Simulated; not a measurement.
In(NHMe2)Me3 (C₅H₁₆InN). Charge 0, multiplicity 1. Geometry PBE-D4/def2-SVP; atoms count from 1.

```tsv
atom	x (Å)	y (Å)	z (Å)
In1	-0.4836	-0.7024	-0.8171
N2	0.1208	0.9077	0.9413
C3	1.0181	1.9487	0.4301
C4	0.6428	0.2170	2.1249
H5	-0.7897	1.3290	1.1706
H6	0.5466	2.4554	-0.4336
H7	1.9576	1.4783	0.0762
H8	1.2802	2.7103	1.2015
H9	0.8866	0.9148	2.9600
H10	-0.0978	-0.5257	2.4789
H11	1.5670	-0.3296	1.8492
C12	1.5280	-1.5752	-1.0458
H13	1.5397	-2.2984	-1.8870
H14	1.8429	-2.1203	-0.1327
H15	2.2835	-0.7943	-1.2704
C16	-1.1701	0.8085	-2.2714
H17	-1.8515	1.5441	-1.7955
H18	-1.7317	0.3250	-3.0967
H19	-0.3172	1.3566	-2.7209
C20	-1.9856	-1.7670	0.4001
H21	-2.6591	-1.0541	0.9201
H22	-1.5068	-2.4176	1.1601
H23	-2.6209	-2.4110	-0.2418
```

In the def2 sets In takes a core potential; there is no spin–orbit coupling.

Q: Estimate the Mulliken populations from the PBE0/def2-TZVP orbitals of the program.

A: 
```
atom  charge (e)
 In1        0.93
  N2       -0.33
  C3       -0.31
  C4       -0.31
  H5        0.23
  H6        0.16
  H7        0.15
  H8        0.13
  H9        0.13
 H10        0.16
 H11        0.15
 C12       -0.75
 H13        0.14
 H14        0.13
 H15        0.12
 C16       -0.76
 H17        0.12
 H18        0.14
 H19        0.13
 C20       -0.75
 H21        0.12
 H22        0.13
 H23        0.14
```
Mulliken values depend strongly on the basis.

Q: And the Mayer bond orders between heavy atoms (over 0.3)?

A: In1–C12 0.81 (2.20 Å); In1–C16 0.80 (2.21 Å); In1–C20 0.80 (2.21 Å); N2–C3 0.97 (1.47 Å); N2–C4 0.97 (1.47 Å).
